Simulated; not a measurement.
Problem. All-electron calculation, scalar-relativistic Kohn-Sham, LDA (Slater exchange, Perdew-Wang correlation), spin-polarised, spherical densities, finite nucleus; open shells are filled with parallel spins first (spin-orbit coupling, left out, can overturn this in heavy ions); Fermi nuclear charge, rms radius of each element as measured or else 0.836 A^(1/3) + 0.57 fm. Program: a radial shooting solver on a logarithmic mesh with Libxc functionals. Response by self-consistent Sternheimer equations with the Hartree and adiabatic LDA kernel, the relativistic mass of each level held fixed and spin-orbit coupling left out. For heavy and open-shell atoms this level of theory can miss by tens of per cent. Rank Au, Fr3+, No, Mo, O, Hg+, Nb+, Bh, N3+, La (NIST ground configurations) by static dipole polarisability, largest first.

Solution. La 184.7, No 101.3, Mo 71.31, Bh 51.93, Au 34.24, Nb+ 28.23, Hg+ 18.25, Fr3+ 10.85, O 5.999, N3+ 2.102 bohr^3.

Run times: 10 timed runs behind this needed 0.14 to 2.3 s of wall time each (median 1.6 s), on one thread (processor not recorded).
